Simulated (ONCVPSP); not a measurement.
**Building the ONCV potential for calcium (Ca) (PBE, fully relativistic).**

```
Element                 : calcium
Generator               : ONCVPSP 4.0.1
Type                    : optimised norm-conserving Vanderbilt (ONCV)
Functional              : PBE
Relativity              : fully relativistic
Frozen core             : [Ne]
Valence charge          : 10
Reference configuration : 3s2 3p6 3d0.5 4s1.5
Partial waves           : 3s+4s: rc 1.55 bohr, ncon 3, nbas 6, qcut 8.3 1/bohr, 3 projectors, debl 2.7 Ha; 3p: rc 1.95 bohr, ncon 4, nbas 8, qcut 8.9 1/bohr, 2 projectors, debl 1.4 Ha; 3d: rc 2.80 bohr, ncon 5, nbas 10, qcut 5 1/bohr, 2 projectors, debl 1 Ha
Local potential         : polynomial inside 1.05 bohr (lpopt 5, dvloc0 0 Ha)
Core correction         : none
```

Open shells are filled in proportion to 2j + 1.

Calculated quality:

```json
{
 "Cutoffs needed": "22 Ha and 27 Ha (the cutoffs (Ha) at which the residual kinetic energy of the hardest occupied pseudo-wave falls to 1 and 0.1 mHa per electron)",
 "Ghost test": "no bound ghost flagged; GHOST(+) flagged for s at 485.0 eV",
 "Configuration tests": "2 of 4 tests not solved or not reliable"
}
```

Generation and tests took about 6.7 s on one core of a shared server CPU.
